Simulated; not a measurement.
Isoelectronic series with 80 electrons, each ion in its NIST ground configuration. All-electron calculation, scalar-relativistic Kohn-Sham, LDA (Slater exchange, Perdew-Wang correlation), spin-polarised, spherical densities, finite nucleus; Fermi nuclear charge, rms radius of each element as measured or else 0.836 A^(1/3) + 0.57 fm. Program: a radial shooting solver on a logarithmic mesh with Libxc functionals. Total energies (hartree) and mean radii <r> (bohr):

Hg: configuration [Hg]; E (hartree) -19607.2572; 6s 2.679; 5d 1.501; 5p 1.039; 4f 0.4826
At5+: configuration [Hg]; E (hartree) -22842.7572; 6s 1.771; 5d 1.103; 5p 0.8922; 4f 0.4176
Th10+: configuration [Hg]; E (hartree) -26397.1789; 6s 1.403; 5d 0.9083; 5p 0.7790; 4f 0.3696
Am15+: configuration [Hg]; E (hartree) -30290.4061; 6s 1.177; 5d 0.7815; 5p 0.6913; 4f 0.3324
Fm20+: configuration [Hg]; E (hartree) -34547.8863; 6s 1.018; 5d 0.6895; 5p 0.6214; 4f 0.3024

Time and hardware: 5 timed runs behind this took 0.35 to 0.38 s of wall time each (median 0.37 s), on one thread (processor not recorded).
